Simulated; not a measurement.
Initial-state core-level shifts of neutral bohrium when its valence configuration changes from [Rn] 5f14 6d5 7s2. Method: scalar-relativistic Kohn-Sham, PBE, spin-polarised, spherical densities, finite nucleus; open shells are filled with parallel spins first (spin-orbit coupling, left out, can overturn this in heavy ions); Fermi nuclear charge, rms radius 5.97 fm (estimated from 0.836 A^(1/3) + 0.57 fm); computed with a radial shooting solver on a logarithmic mesh with Libxc functionals. Shifts are changes of the shell-averaged eigenvalues in eV (positive: less bound); the change of the density at the nucleus, which sets a Mossbauer isomer shift, is in e/bohr^3, on a base of 2.567e+07.

\begin{tabular}{lrrrrr}
valence & 3s & 4p & 4f & 5s & density at nucleus \\ \hline
5f13 6d6 7s2 & -8.276 & -8.051 & -8.125 & -7.676 & +535 \\
5f14 6d5.5 7s1.5 & +0.585 & +0.583 & +0.583 & +0.584 & -401 \\
5f14 6d7 & +1.924 & +1.914 & +1.914 & +1.922 & -1636 \\
5f14 6d5.5 7s0.5 7p1 & -1.288 & -1.296 & -1.296 & -1.297 & -1173 \\
5f13 6d5 7s2 7p1 & -11.783 & -11.551 & -11.624 & -11.174 & +753 \\
5f13 6d7 7s1 & -6.912 & -6.696 & -6.769 & -6.322 & -334 \\
5f13.5 6d5 7s2 7p0.5 & -5.821 & -5.712 & -5.747 & -5.534 & +372 \\
5f13 6d5.5 7s1.5 7p1 & -10.954 & -10.729 & -10.802 & -10.354 & +260 \\
5f14 6d4.5 7s0.5 7p2 & -4.476 & -4.481 & -4.480 & -4.482 & -1112 \\
\end{tabular}

Cost: 10 timed runs behind this took 0.39 to 0.42 s of wall time each (median 0.4 s), on one thread (processor not recorded).
